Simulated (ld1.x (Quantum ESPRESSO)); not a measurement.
**Pseudopotential generation for Ho (Z = 67): ultrasoft, PBE, scalar-relativistic.**

| Quantity | Value |
| --- | --- |
| Element | Ho (Z = 67) |
| Generator | ld1.x (Quantum ESPRESSO) 7.5 |
| Type | ultrasoft |
| Functional | PBE |
| Relativity | scalar-relativistic |
| Frozen core | [Kr] 4d10 |
| Valence charge | 21 |
| Reference configuration | 4f11 5s2 5p6 5d0 6s2 6p0 |
| Partial waves | 5s (bound): rcut 1.65, rcutus 1.85 bohr; 6s (bound): rcut 1.65, rcutus 1.85 bohr; 5p (bound): rcut 2.00, rcutus 2.20 bohr; 6p (bound, empty): rcut 2.00, rcutus 2.20 bohr; 5d (bound, empty): rcut 3.60, rcutus 4.10 bohr; 5d channel at 0.3 Ry: rcut 3.60, rcutus 4.10 bohr; 4f (bound): rcut 0.60, rcutus 0.75 bohr; 4f channel at 0.1 Ry: rcut 0.60, rcutus 0.75 bohr |
| Local potential | all-electron potential smoothed inside 2.85 bohr (lloc = -1) |
| Core correction | Bessel-smoothed model core inside 0.55 bohr |
| Augmentation charge | built from norm-conserving waves at rcut, not smoothed further |

All-electron outer shells of the reference configuration (PBE, scalar-relativistic, ld1.x):

```tsv
shell	level (eV)	outermost node (bohr)	outermost maximum (bohr)
4p	-302.99	0.27	0.51
4d	-159.15	0.25	0.53
5s	-50.38	0.61	1.14
5p	-25.87	0.66	1.29
6s	-3.79	1.55	3.43
4f	-3.14	–	0.53
6p	-1.15	1.90	4.75
5d	-1.04	0.75	2.11
```

Results:

| Property | Result |
| --- | --- |
| Largest excitation error | +1724 meV (all-electron minus pseudo) for 4f11 5s2 5p6 5d0 6s0 6p0, out of 7 test configurations |
| Lowest eigenvalue of the overlap operator | 0.17 (s channel) |

A Bessel basis up to 400 Ry misses an occupied level by 0.66 Ry, so cutoffs and ghosts were not judged. The potential misses its own reference levels by up to 1.3 eV, so it is not fit for use.

Generation and tests took about 5 s on one core of a shared server CPU.
